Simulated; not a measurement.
All-electron atom: No IV in [Rn] 5f12 6f1 (not the ground configuration).

All-electron calculation, scalar-relativistic Kohn-Sham, PBE, spin-unpolarised, spherical densities, point nucleus. Program: a radial shooting solver on a logarithmic mesh with Libxc functionals.

Energy parts (eV):
part                       energy
total                  -995652.60
kinetic                1239323.72
electron-nucleus      -2580117.96
Hartree                 360667.39
exchange-correlation    -15525.76

Orbitals (lengths in bohr, moments of r in powers of bohr; <r^-3> diverges for s and p1/2):
| orbital | occ. | eigenvalue (eV) | <1/r> | <r^-3> |
|---|---|---|---|---|
| 1s | 2 | -150518.7 | 151.4 | - |
| 2s | 2 | -29358.76 | 35.68 | - |
| 2p | 6 | -23297.11 | 27.63 | 74850 |
| 3s | 2 | -7676.246 | 12.96 | - |
| 3p | 6 | -6034.689 | 10.75 | 18930 |
| 3d | 10 | -4851.187 | 9.831 | 1885 |
| 4s | 2 | -2097.361 | 5.674 | - |
| 4p | 6 | -1564.616 | 4.814 | 5253 |
| 4d | 10 | -1113.512 | 4.337 | 486.2 |
| 4f | 14 | -663.2710 | 3.996 | 112.7 |
| 5s | 2 | -517.9253 | 2.637 | - |
| 5p | 6 | -346.1796 | 2.220 | 1382 |
| 5d | 10 | -189.8923 | 1.872 | 108.5 |
| 5f | 12 | -47.0768 | 1.350 | 14.53 |
| 6s | 2 | -103.9857 | 1.135 | - |
| 6p | 6 | -62.7236 | 0.8824 | 227.5 |
| 6f | 1 | -11.6466 | 0.2750 | 0.4261 |

The highest occupied level is 6f at -11.647 eV. Summed over all electrons, <r^2> = 65.16 bohr^2, which gives a Langevin (diamagnetic) susceptibility term of -51.6 x 10^-6 cm^3/mol. The density falls to 0.001 e/bohr^3 at r = 4.55 bohr.

The run behind this took 0.12 s (wall time) on one thread (processor not recorded).
